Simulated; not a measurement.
Consider the formal exchange of groups at a Ge–N bond: `[NH2][GeH2][NH2]` + `CCl` → `[NH2][GeH2][CH2]Cl` + NH₃.

Gas-phase electronic energies from the program, PBE0-D4/def2-TZVP geometries. CCSD(T)/CBS adds triple-zeta CCSD(T) − MP2 to the extrapolated MP2 energy (def2 sets, frozen cores). This one scheme is used for every species. For Ge outer-core shells are correlated without core-valence functions, which leaves a few kJ/mol of doubt a bond. Scalar relativity is left out up to krypton. One conformer a species, not always the lowest.

```json
{"species": "`[NH2][GeH2][NH2]`", "CCSD(T)/CBS(def2) energy (Eh)": "-2189.15013"}
{"species": "`CCl`", "CCSD(T)/CBS(def2) energy (Eh)": "-499.63220"}
{"species": "`[NH2][GeH2][CH2]Cl`", "CCSD(T)/CBS(def2) energy (Eh)": "-2632.26445"}
{"species": "NH₃", "CCSD(T)/CBS(def2) energy (Eh)": "-56.50880"}
```

Problem. Work out ΔE.

Solution. ΔE = (-2632.26445) + (-56.50880) − (-2189.15013) − (-499.63220) = 0.00908 Eh = +5.7 kcal/mol.

Largest T1 diagnostic among the species: 0.010.

The D4 term adds −1.2 kcal/mol with B3LYP and −0.7 kcal/mol with PBE0; it sums over pairs of atoms, weighted by their polarisabilities, and B3LYP, whose exchange is more repulsive, gets the larger term. In def2-TZVPP, CCSD(T) changes the Hartree–Fock value by −4.0 kcal/mol (the triples alone add −0.5 kcal/mol) and MP2 changes it by −4.1 kcal/mol.

B3LYP here is the variant with VWN-RPA as its local correlation; programs differ in this.

Wall-clock times of runs on species here (4 to 10 atoms): PBE0-D4/def2-TZVPP single point (4 runs), 0.46 to 3.2 s each on 2 to 4 threads; PBE0-D4/def2-TZVP vibrational analysis (3 runs), 7.5 to 41 s each on 2 threads. They ran on AMD EPYC 7R13 or Arm Neoverse V1 (where recorded). Some hosts were shared, and the program was a development build.
